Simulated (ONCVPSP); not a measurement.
**Configuration tests for uranium (ONCV)**

* Element: uranium (U)
* Generator: ONCVPSP 4.0.1
* Type: optimised norm-conserving Vanderbilt (ONCV)
* Functional: PBE
* Relativity: scalar-relativistic
* Frozen core: [Xe] 4f14 5d10
* Valence charge: 14
* Reference configuration: 5f3 6s2 6p6 6d1 7s1 7p1
* Partial waves: 6s+7s: rc 2.65 bohr, ncon 4, nbas 7, qcut 4.6 1/bohr, 2 projectors; 6p+7p: rc 2.95 bohr, ncon 3, nbas 7, qcut 5 1/bohr, 2 projectors; 6d: rc 3.25 bohr, ncon 4, nbas 9, qcut 5.1 1/bohr, 3 projectors, debl 3.7 Ha; 5f: rc 1.70 bohr, ncon 4, nbas 8, qcut 8.1 1/bohr, 1 projector
* Local potential: polynomial inside 1.35 bohr (lpopt 5, dvloc0 0 Ha)
* Core correction: polynomial model core, fcfact 0.65

Energies are relative to the spin-unpolarised reference configuration 5f3 6s2 6p6 6d1 7s1 7p1; without spin polarisation the order of configurations can differ from experiment.

Question: Give the all-electron excitation energy and the error of the potential for: 5f3 6s2 6p6 6d1 7s2 7p0; 5f3 6s2 6p6 6d1 7s1 7p0; 5f3 6s2 6p6 6d1 7s0 7p0; 5f2 6s2 6p6 6d2 7s1 7p0.

Answer:

```
  valence configuration  charge  ΔE all-electron (eV)  error AE − PS (meV)
5f3 6s2 6p6 6d1 7s2 7p0       0                -3.186                 +0.8
5f3 6s2 6p6 6d1 7s1 7p0      +1                 3.520                 -2.3
5f3 6s2 6p6 6d1 7s0 7p0      +2                15.568                 -9.6
5f2 6s2 6p6 6d2 7s1 7p0      +1                 6.129                  +76
```

Note: ghosts flagged at negative energy: s at -85.9 eV; GHOST(+) flagged for p at 11.1 eV, d at 223.2 eV. A true bound ghost makes a file unfit for plane-wave use.

Timing: the ONCVPSP run behind this took 8.9 s of wall time on one thread (processor not recorded).
